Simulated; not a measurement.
Task: Neutral roentgenium, 111 electrons, occupied as [Rn] 5f14 6d10 7s1 (a chosen configuration; the ground configuration is not known). Method: Dirac Kohn-Sham, BP86, spin-unpolarised, spherical densities, finite nucleus; Fermi nuclear charge, rms radius 6.05 fm (estimated from 0.836 A^(1/3) + 0.57 fm); computed with a radial shooting solver on a logarithmic mesh with Libxc functionals. Some entries of the table are withheld. Estimate them.

orbital  occ.  eigenvalue (hartree)  r(max) (bohr)
1s1/2       2             -6862.132       0.005412
2s1/2       2             -1387.583        0.03526
2p1/2       2             -1352.361        0.02311
2p3/2       4             -973.7744        0.03495
3s1/2       2             -370.4548         0.1014
3p1/2       2             -352.9901        0.09223
3p3/2       4             -261.6949         0.1152
3d3/2       4             -234.0189        0.08712
3d5/2       6             -218.2341        0.09275
4s1/2       2             -104.9524         0.2246
4p1/2       2             -96.38259         0.2188
4p3/2       4             -70.48816         0.2609
4d3/2       4             -57.07517         0.2469
4d5/2       6             -52.85058         0.2577
4f5/2       6             -35.24006         0.2110
4f7/2       8             -34.00259         0.2156
5s1/2       2             -26.72414         0.4483
5p1/2       2             -22.90906         0.4525
5p3/2       4             -15.56454         0.5319
5d3/2       4              -9.98800         0.5507
5d5/2       6              -8.94238         0.5734
6s1/2       2              -4.59061            (1)
6p1/2       2              -3.24326         0.9409
5f5/2       6              -2.41233         0.6211
5f7/2       8              -2.19829         0.6339
6p3/2       4              -1.77493          1.139
7s1/2       1                   (2)          2.162
6d3/2       4              -0.30496          1.396
6d5/2       6              -0.20489          1.492

Result: 
(1) 6s1/2 r(max) (bohr): 0.8943
(2) 7s1/2 eigenvalue (hartree): -0.31411

Cost: the calculation behind this needed 0.17 s (wall time) on one thread of AMD EPYC 7R43. The host was shared, so the time is rough.
